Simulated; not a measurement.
Values are calculated unless marked as measured or tabulated.
Species: Pu4+. Configuration: [Rn] 5f4.

Level of theory: Dirac Kohn-Sham, PBE, spin-unpolarised, spherical densities, finite nucleus; open shells are shared between the two j in proportion to 2j + 1; Fermi nuclear charge, rms radius 5.8948 fm (a radial shooting solver on a logarithmic mesh with Libxc functionals).

Energy parts (eV):
| part | energy |
|---|---|
| total | -807277.60 |
| kinetic | 998759.99 |
| electron-nucleus | -2088976.32 |
| Hartree | 296452.83 |
| exchange-correlation | -13514.11 |

Orbitals (lengths in bohr, moments of r in powers of bohr; <r^-3> diverges for s and p1/2):
orbital     occ.  eigenvalue (eV)  <r^-3>      <r>       <r^4>
1s1/2          2        -121912.6       -  0.01323   1.750e-07
2s1/2          2        -22991.89       -  0.05470  0.00002348
2p1/2          2        -22215.06       -  0.04413  0.00001330
2p3/2          4        -17954.37   38220  0.05463  0.00002605
3s1/2          2        -5876.369       -   0.1425   0.0008337
3p1/2          2        -5516.615       -   0.1336   0.0007028
3p3/2          4        -4529.389    9569   0.1525    0.001146
3d3/2          4        -3953.894    1707   0.1313   0.0007212
3d5/2          6        -3755.948    1297   0.1369   0.0008286
4s1/2          2        -1547.581       -   0.3092     0.01673
4p1/2          2        -1383.176       -   0.3070     0.01691
4p3/2          4        -1122.968    2555   0.3439     0.02629
4d3/2          4        -859.8072   429.5   0.3398     0.02724
4d5/2          6        -812.2567   317.3   0.3507     0.03074
4f5/2          6        -466.1069   79.41   0.3379     0.03155
4f7/2          8        -453.4804   74.11   0.3432     0.03343
5s1/2          2        -379.2947       -   0.6398      0.2931
5p1/2          2        -314.1584       -   0.6633      0.3475
5p3/2          4        -250.7915   620.2   0.7419      0.5437
5d3/2          4        -154.7256   87.44   0.8236      0.8892
5d5/2          6        -145.2179   63.71   0.8508       1.014
5f5/2    1.71429         -43.5267   8.189    1.216       5.759
5f7/2    2.28571         -42.2863   7.497    1.242       6.284
6s1/2          2         -89.0936       -    1.382       6.390
6p1/2          2         -69.3208       -    1.520       9.582
6p3/2          4         -57.8991   109.2    1.719       15.61
6d3/2          0         -34.1643   10.67    2.230       46.48
6d5/2          0         -33.0114   7.765    2.302       52.45
7s1/2          0         -31.3609       -    2.955       127.3

The highest occupied level is 5f7/2 at -42.286 eV. For comparison, the ionisation energy in NIST's Atomic Spectra Database is 49 eV (theoretical). In exact Kohn-Sham theory the highest level is minus the ionisation energy, but local and semilocal functionals leave it too shallow, through self-interaction and a potential that decays too fast; potentials with the right tail come closer. The density falls to 0.001 e/bohr^3 at r = 3.37 bohr.

Beside tabulated values, note that spin-unpolarised runs miss the spin-polarisation part of the exchange energy of open shells.

Time and hardware: the run behind this took 0.28 s of wall time on one thread (processor not recorded).
